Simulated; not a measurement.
Consider the ligand exchange at the Si–O bond: `C[SiH](O)CF` + HCl → `C[SiH](Cl)CF` + H₂O.

Computed with an electronic-structure code on PBE0-D4/def2-TZVP structures; ΔE is electronic, products minus reactants. CCSD(T)/CBS adds triple-zeta CCSD(T) − MP2 to the extrapolated MP2 energy (def2 sets, frozen cores). This one scheme is used for every species. Functionals use def2-TZVPP. B3LYP here is the variant with VWN-RPA as its local correlation; programs differ in this. One conformer a species, not always the lowest.

```json
{"level": "r2SCAN-D4", "ΔE (kJ/mol)": "-9.4"}
{"level": "ωB97X-V", "ΔE (kJ/mol)": "-8.3"}
{"level": "B3LYP", "ΔE (kJ/mol)": "-4.6"}
{"level": "HF/def2-QZVPP", "ΔE (kJ/mol)": "-2.2"}
```

(1) What does CCSD(T)/CBS give? (An estimate is asked.)

Largest T1 diagnostic among the species: 0.011.

Answers

(1) Computed: -11.1 kJ/mol. The listed levels differ from it by 1.7, 2.8, 6.5, 8.9 kJ/mol.

In def2-TZVPP, CCSD(T) changes the Hartree–Fock value by −3.2 kJ/mol (the triples alone add −1.2 kJ/mol) and MP2 changes it by −7.8 kJ/mol.

CCSD(T)/CBS has its own doubt, a few kJ/mol and more with outer-core shells, so smaller differences from it don't rank the levels.

Wall times of runs on species here (2 to 12 atoms): CCSD(T)/def2-QZVPP single point (2 runs), 0.95 to 1.4 s each on 2 threads; CCSD(T)/def2-TZVPP single point (4 runs), 0.25 s to 2.1 min each on 2 to 4 threads. They ran on Intel Xeon 6975P-C or Intel Xeon Platinum 8259CL (where recorded). Some hosts were shared with other jobs. The program was a development build.
